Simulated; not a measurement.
A set of 12 reactions (redistribution), with CCSD(T)/CBS values in kJ/mol:

| reaction | ΔE |
| --- | --- |
| `[F][In]([F])[SH]` + `[NH2][Al]([OH])[SH]` → `[OH][In]([F])[F]` + `[NH2][Al]([SH])[SH]` | 92.8 |
| `[CH3][InH][CH2]F` + `B[SiH2]C` → `[CH3][InH][CH3]` + `B[SiH2]CF` | 2.2 |
| `C#C[SiH2]C=O` + `[NH2][GeH2][SiH2]F` → `O=C[SiH2][SiH2]F` + `C#[C][GeH2][NH2]` | 20.4 |
| `CN([SiH2]O)[SiH2]Cl` + `[F][GeH2][Br]` → `CN([SiH2]O)[SiH2]F` + `[Cl][GeH2][Br]` | -63.2 |
| `C[CH2][MgH]` + `BN([SiH3])CC` → `C[CH2][Mg][CH2]C` + `BN[SiH3]` | -36.0 |
| `CB(Cl)B[SiH3]` + `BOB` → `BOB[SiH3]` + `BB(C)Cl` | 20.0 |
| `[SH][Ga]([Cl])[Cl]` + `CN[SiH](N)F` → `C[NH][Ga]([SH])[Cl]` + `N[SiH](F)Cl` | 36.1 |
| `BC[SiH2]F` + `BC([SiH3])[SiH2]Cl` → `BC([SiH3])[SiH2]F` + `BC[SiH2]Cl` | -0.3 |
| `O[CH]([AlH2])[SiH3]` + `FB1[SiH2][Se]1` → `[AlH2][B]1[SiH2][Se]1` + `OC(F)[SiH3]` | 146.4 |
| `CC[SiH2]S` + `ClB[CH2][SnH3]` → `CC[SiH2][SnH3]` + `SCBCl` | 103.1 |
| `[NH2][GeH2][O][SiH](N)F` + `FBS` → `N[SiH](F)S` + `[NH2][GeH2][O]BF` | -6.8 |
| `[SiH3]B1C[SiH2]O1` + `OC(F)[SiH2]Br` → `BrB1C[SiH2]O1` + `OC(F)[SiH2][SiH3]` | -10.1 |

Gas-phase electronic energies from the program, PBE0-D4/def2-TZVP geometries. CCSD(T)/CBS adds triple-zeta CCSD(T) − MP2 to the extrapolated MP2 energy (def2 sets, frozen cores). This one scheme is used for every species. Functionals use def2-TZVPP. B3LYP here is the variant with VWN-RPA as its local correlation; programs differ in this. Elements past krypton have def2 core potentials. For Br, Ga, Ge, In, Mg, Se, Sn outer-core shells are correlated without core-valence functions, which leaves a few kJ/mol of doubt a bond. Scalar relativity is left out up to krypton. Each species was taken in one conformer, which may not be the lowest.

Q: Give the mean, mean absolute and largest difference (level minus CCSD(T)/CBS, kJ/mol) for: PBE-D4, r2SCAN-D4, B3LYP-D4, ωB97X-V, B2PLYP, MP2/def2-TZVPP, SCS-MP2/def2-TZVPP, CCSD/def2-TZVPP, CCSD(T)/def2-TZVPP, HF/def2-QZVPP, MP2/def2-QZVPP, SCS-MP2/def2-QZVPP, HF/CBS(def2), CCSD/CBS(def2). (Estimate.)

A: the program gave:
| level | mean | mean absolute | largest |
| --- | --- | --- | --- |
| PBE-D4 | -0.5 | 4.6 | -10.7 |
| r2SCAN-D4 | 2.0 | 3.2 | 6.3 |
| B3LYP-D4 | 2.4 | 3.7 | 10.0 |
| ωB97X-V | 0.6 | 3.6 | 13.1 |
| B2PLYP | 0.7 | 2.0 | 5.8 |
| MP2/def2-TZVPP | 1.6 | 2.8 | 8.6 |
| SCS-MP2/def2-TZVPP | 1.1 | 2.0 | 5.8 |
| CCSD/def2-TZVPP | 0.2 | 2.6 | 6.8 |
| CCSD(T)/def2-TZVPP | 0.1 | 2.3 | 7.6 |
| HF/def2-QZVPP | 1.9 | 6.2 | 18.0 |
| MP2/def2-QZVPP | 1.6 | 2.4 | 10.9 |
| SCS-MP2/def2-QZVPP | 1.2 | 1.4 | 5.6 |
| HF/CBS(def2) | 2.0 | 6.2 | 17.9 |
| CCSD/CBS(def2) | 0.2 | 1.1 | 3.1 |

The largest T1 diagnostic in the set is 0.018, for `[OH][In]([F])[F]` (customary mark 0.02).

CCSD(T)/CBS is a level of theory with its own doubt, and the functionals carry their triple-zeta basis error, so these figures describe this set and don't rank the functionals.

Wall times of runs on species here (5 to 15 atoms): PBE-D4/def2-TZVPP single point (48 runs), 0.7 to 11 s each on 2 to 4 threads, plus one NVIDIA H100 GPU for 5 of the runs; B3LYP-D4/def2-TZVPP single point (48 runs), 0.9 to 23 s each on 2 to 4 threads, plus one NVIDIA H100 GPU for 5 of the runs; wB97X-V/def2-TZVPP single point (48 runs), 1.8 to 22 s each on 2 to 4 threads, plus one NVIDIA H100 GPU for 5 of the runs; MP2/def2-QZVPP single point (44 runs), 3.3 to 65 s each on 2 to 4 threads, plus one NVIDIA H100 GPU for 5 of the runs; CCSD(T)/def2-QZVPP single point (4 runs), 7 s to 3.1 min each on 2 to 4 threads, plus one NVIDIA H100 GPU for 2 of the runs; PBE0-D4/def2-TZVP vibrational analysis (36 runs), 15 s to 7.2 min each on 2 to 4 threads, plus one NVIDIA H100 GPU for 2 of the runs. They ran on various AMD EPYC, Arm Neoverse and Intel Xeon processors (where recorded). Some hosts and some GPUs were shared with other jobs. The program was a development build.
